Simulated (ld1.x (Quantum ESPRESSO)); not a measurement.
**Configuration tests for nobelium (No) (PAW)**

ld1.x (Quantum ESPRESSO) 7.5 input, shortened:

```
&input
   title='No', zed=102., rel=1, dft='PZ', iswitch=3,
   config='[Rn] 5f14 6d0 7s0 7p0'
 /
 &inputp
   pseudotype=3, lpaw=.true., tm=.true., lloc=-2, rcloc=2.70,
   nlcc=.true., rcore=1.06,
   which_augfun='PSQ', rmatch_augfun_nc=.true.
 /
8
7S  1  0   0.00   0.00  2.80  3.00  0.0
7S  1  0   0.00  -0.20  2.80  3.00  0.0
7P  2  1   0.00   0.00  3.70  4.00  0.0
7P  2  1   0.00   1.25  3.70  4.00  0.0
6D  3  2   0.00   0.00  1.85  2.15  0.0
6D  3  2   0.00  -0.55  1.85  2.15  0.0
5F  4  3  14.00   0.00  1.25  1.70  0.0
5F  4  3   0.00   0.65  1.25  1.70  0.0
 &test
   configts(1)='5f14 6d0 7s0 7p0'
 /
```

Energies are relative to the spin-unpolarised reference configuration 5f14 6d0 7s0 7p0; without spin polarisation the order of configurations can differ from experiment. Spin-polarised rows fill each open shell by Hund’s rule, majority spin first. Not all tests gave a result: 2 of 9 tests not solved or not reliable. Left out of the table: 5f13 6d0 7s0 7p0 (solver errors, printed error -2087 eV); 5f13 6d0 7s0 7p0 (spin-polarised) (solver errors, printed error -2087 eV).

```
            valence configuration  charge  ΔE all-electron (eV)  error AE − PS (meV)
                 5f14 6d0 7s2 7p0       0               -20.377                  -54
                 5f14 6d0 7s1 7p0      +1               -13.209                  -20
                 5f13 6d1 7s1 7p0      +1                -4.638                 -212
                 5f14 6d1 7s1 7p0       0               -16.455                  -66
                 5f14 6d0 7s0 7p2       0               -12.553                 +2.4
                 5f12 6d0 7s0 7p0      +4                74.503                -3487
5f14 6d0 7s1 7p0 (spin-polarised)      +1               -13.381                  -20
```

Levels in the configuration 5f12 6d0 7s0 7p0:

```
level  all-electron (eV)  pseudo (eV)
   5f            -54.224      -58.224
```

These tests converged, but a pseudo level misses the all-electron one widely, so the file describes the atom poorly there or has found another state: 5f12 6d0 7s0 7p0: 5f by 4.0 eV.

Run time: the run behind this needed 3.4 s (wall time) on one thread (processor not recorded).
